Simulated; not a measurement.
Input:

Input:
```yaml
crystal:
  periodic: [false, false, false]
  atoms:
    - {symbol: Hg, position_ang: [-0.00000000, -0.00000000, -1.13030743]}
    - {symbol: I, position_ang: [0.00000000, 0.00000000, 1.70612442]}
basis:
  gaussian:
    orbitals: def2-TZVPD
hamiltonian:
  xc: {name: B2PLYP}
magnetization: {spin_polarized: true, initial_magnetization: 1}
correlation: {electrons: outside_noble_gas}
```

Task: Which total energy does the run end on?

Result: -450.72033 Eh (B2PLYP/def2-TZVPD). The basis has 105 functions.

The spin state was set by rule; other spins were not relaxed.
